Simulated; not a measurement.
Al+, configuration [Ne] 3s2 (the NIST ground configuration). Method: non-relativistic Kohn-Sham, exchange-only B88, spin-polarised, spherical densities, point nucleus; computed with a radial shooting solver on a logarithmic mesh with Libxc functionals.

Normalised radial functions P(r) = r R(r), r in bohr:

| r | 1s | 2s | 2p |
|---|---|---|---|
| 0.01465 | 1.0998 | 0.2840 | 0.0134 |
| 0.021 | 1.4517 | 0.3732 | 0.0265 |
| 0.03035 | 1.8586 | 0.4730 | 0.0521 |
| 0.04349 | 2.2485 | 0.5599 | 0.0985 |
| 0.06284 | 2.5350 | 0.5982 | 0.1826 |
| 0.09007 | 2.5699 | 0.5272 | 0.3184 |
| 0.1301 | 2.2423 | 0.2763 | 0.5263 |
| 0.1865 | 1.5945 | -0.1698 | 0.7889 |
| 0.2695 | 0.8346 | -0.7447 | 1.0617 |
| 0.3863 | 0.2940 | -1.1973 | 1.2239 |
| 0.5582 | 0.0560 | -1.2848 | 1.1651 |
| 0.8 | 0.0049 | -0.9617 | 0.8769 |
| 1.147 | 0.0001 | -0.4838 | 0.4911 |
| 1.657 | 0.0000 | -0.1432 | 0.1818 |
| 2.375 | 0.0000 | -0.0223 | 0.0404 |
| 3.431 | 0.0000 | -0.0013 | 0.0040 |
| 4.918 | 0.0000 | 0.0000 | 0.0001 |
| 7.106 | 0.0000 | 0.0000 | 0.0000 |

1s: eigenvalue -1516.2 eV, 0 radial nodes, <r> = 0.121 bohr, 90 % of the charge inside 0.215 bohr. 2s: eigenvalue -114.77 eV, 1 radial node at r = 0.165 bohr, <r> = 0.628 bohr, 90 % of the charge inside 0.995 bohr. 2p: eigenvalue -76.912 eV, 0 radial nodes, <r> = 0.604 bohr, 90 % of the charge inside 1.02 bohr.

Run time: the calculation behind this took 0.08 s (wall time) on one thread (processor not recorded).
